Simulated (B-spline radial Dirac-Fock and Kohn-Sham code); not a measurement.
**U⁶⁺ 3p1/2: cross section and angular parameters**

System: U⁶⁺, [Xe] 4f14 5d10 6s2 6p6; threshold 5264.6 eV (orbital energy of the model). The computed values come from a radial atomic solver: Dirac-Hartree-Slater photoionisation with a Latter tail; cross sections with all multipoles, angular parameters from the dipole term and its interference with E2.

| hν (eV) | σ (kb) | β | γ | δ |
| --- | --- | --- | --- | --- |
| 5414.7 | 18.7 | 0.719 | 0.442 | 0.296 |
| 6640 | 14.6 | 1.364 | 0.426 | 0.040 |
| 8047.8 | 11.0 | 1.511 | 0.104 | 0.004 |
| 9251.7 | 8.76 | 1.558 | 0.020 | -0.002 |
| 9710 | 8.07 | 1.568 | 0.016 | -0.003 |
| 12700 | ? | ? | ? | ? |
| 15000 | 3.52 | 1.580 | 0.379 | 0.006 |

Question: Give the values at 12700 eV.

Answer: σ = 4.91 kb, β = 1.589, γ = 0.173, δ = 0.000.
